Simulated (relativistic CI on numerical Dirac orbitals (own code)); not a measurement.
Forbidden transitions in Bh16+

Method of calculation: Dirac-Coulomb-Breit CI, orbitals from a KLI potential per configuration, QED by a radiative potential, unscaled Slater integrals (own radial code, finite nucleus).

CI space (outside the closed core [Xe] 4f14 5d10): 5f⁵6s²6p⁶, 5f⁷6s²6p⁴, 5f⁶6s6p⁶, 5f⁷6s6p⁵, 5f⁴6s²6p⁶7s, 5f³6s²6p⁶7s², 5f⁴6s²6p⁶8s. Levels of other configurations are missing.

```
λ vac (nm)                   Lower                   Upper  Type   A (s⁻¹)  log gf
    149.12   5f⁷6s²6p⁴ ⁸D°11/2 [1]  5f⁷6s²6p⁴ ⁸H°11/2 [30]    M1  1.85e+02   -6.13
    152.20   5f⁷6s²6p⁴ ⁸D°11/2 [1]   5f⁷6s²6p⁴ ⁶F°9/2 [25]    M1  1.37e+02   -6.32
    160.05   5f⁷6s²6p⁴ ⁸D°11/2 [1]  5f⁷6s²6p⁴ ⁶F°11/2 [20]    M1  1.53e+02   -6.15
    165.54    5f⁷6s²6p⁴ ⁸P°9/2 [2]  5f⁷6s²6p⁴ ⁸H°11/2 [30]    M1  1.21e+02   -6.23
    176.06    5f⁷6s²6p⁴ ⁸P°9/2 [2]   5f⁷6s²6p⁴ ⁶F°7/2 [23]    M1  5.38e+02   -5.70
    176.68   5f⁷6s²6p⁴ ⁸D°11/2 [1]  5f⁷6s²6p⁴ ⁶I°11/2 [15]    M1  2.78e+02   -5.81
    179.11    5f⁷6s²6p⁴ ⁸P°9/2 [2]  5f⁷6s²6p⁴ ⁶F°11/2 [20]    M1  2.62e+02   -5.82
    180.55    5f⁷6s²6p⁴ ⁸P°9/2 [2]   5f⁷6s²6p⁴ ⁸H°7/2 [19]    M1  2.61e+02   -5.99
    186.20   5f⁷6s²6p⁴ ⁸D°11/2 [1]  5f⁷6s²6p⁴ ⁶G°13/2 [14]    M1  2.70e+02   -5.71
    191.88   5f⁷6s²6p⁴ ⁸D°11/2 [1]   5f⁷6s²6p⁴ ⁸D°9/2 [12]    M1  2.17e+03   -4.92
    195.26    5f⁷6s²6p⁴ ⁸P°9/2 [2]   5f⁷6s²6p⁴ ⁶H°9/2 [16]    M1  2.64e+02   -5.82
    200.20    5f⁷6s²6p⁴ ⁸P°9/2 [2]  5f⁷6s²6p⁴ ⁶I°11/2 [15]    M1  1.30e+02   -6.03
    212.52    5f⁷6s²6p⁴ ⁸P°9/2 [2]   5f⁷6s²6p⁴ ⁸P°7/2 [13]    M1  5.24e+02   -5.55
    248.17    5f⁷6s²6p⁴ ⁸P°9/2 [2]   5f⁷6s²6p⁴ ⁶P°7/2 [11]    M1  6.32e+02   -5.33
    258.78    5f⁷6s²6p⁴ ⁶P°3/2 [4]   5f⁷6s²6p⁴ ⁴D°1/2 [22]    M1  1.45e+03   -5.54
    263.31   5f⁷6s²6p⁴ ⁸D°11/2 [1]    5f⁷6s²6p⁴ ⁸P°9/2 [8]    M1  2.03e+02   -5.67
    269.82    5f⁷6s²6p⁴ ⁶P°7/2 [3]   5f⁷6s²6p⁴ ⁶D°5/2 [18]    M1  9.56e+02   -5.20
    276.87    5f⁷6s²6p⁴ ⁶P°5/2 [5]   5f⁷6s²6p⁴ ⁶D°3/2 [31]    M1  1.26e+03   -5.24
    293.96    5f⁷6s²6p⁴ ⁶P°7/2 [3]   5f⁷6s²6p⁴ ⁶H°9/2 [16]    M1  2.17e+02   -5.55
    298.40   5f⁷6s²6p⁴ ⁸D°11/2 [1]  5f⁷6s²6p⁴ ¹⁰P°11/2 [6]    M1  8.05e+02   -4.89
    310.65  5f⁷6s²6p⁴ ¹⁰P°11/2 [6]   5f⁷6s²6p⁴ ⁶F°9/2 [25]    M1  1.89e+02   -5.56
    319.20    5f⁷6s²6p⁴ ⁸P°9/2 [2]    5f⁷6s²6p⁴ ⁸P°9/2 [8]    M1  8.88e+02   -4.87
    327.49    5f⁷6s²6p⁴ ⁸P°9/2 [2]    5f⁷6s²6p⁴ ⁶P°7/2 [7]    M1  2.21e+02   -5.55
    329.40    5f⁷6s²6p⁴ ⁶P°7/2 [7]   5f⁷6s²6p⁴ ⁸S°7/2 [32]    M1  2.56e+02   -5.48
    334.91    5f⁷6s²6p⁴ ⁶P°7/2 [3]   5f⁷6s²6p⁴ ⁸P°7/2 [13]    M1  2.96e+02   -5.40
    345.22  5f⁷6s²6p⁴ ¹⁰P°11/2 [6]  5f⁷6s²6p⁴ ⁶F°11/2 [20]    M1  5.61e+02   -4.92
    360.68    5f⁷6s²6p⁴ ⁸P°9/2 [8]   5f⁷6s²6p⁴ ⁶F°9/2 [25]    M1  7.50e+02   -4.83
    433.15  5f⁷6s²6p⁴ ¹⁰P°11/2 [6]  5f⁷6s²6p⁴ ⁶I°11/2 [15]    M1  1.73e+02   -5.23
    482.96    5f⁷6s²6p⁴ ⁶P°3/2 [4]    5f⁷6s²6p⁴ ⁶G°3/2 [9]    M1  5.25e+02   -5.13
    495.21  5f⁷6s²6p⁴ ¹⁰P°11/2 [6]  5f⁷6s²6p⁴ ⁶G°13/2 [14]    M1  1.89e+02   -5.01
```

Terms are leading LS components. Brackets give the number of a level in order of energy, since labels repeat. The list gives strong lines, with weight on those to low levels, among the lowest 400 of 9763 levels, so that lines to higher ones, which can be the strongest, are missing. Levels whose partners in the same complex of configurations lie outside the list can be far off, and so can their lines. Rates are taken at the computed energies, electric ones in the length gauge.

At this charge energies of transitions that change n are usually good to better than 1 %, and those within a shell (Δn = 0) to a few per cent. Terms inside the open d or f shell come out 10 to 20 % too wide with unscaled integrals. The computed lowest level isn't the tabulated ground level, which NIST ASD gives as 5f5 6H°5/2.

LS names give the leading component of a level, which can be under half, so a name can repeat, a term be missing and a line seem to break the LS rules.

Timing: the calculation behind this took 35 s of wall time on one thread (processor not recorded).
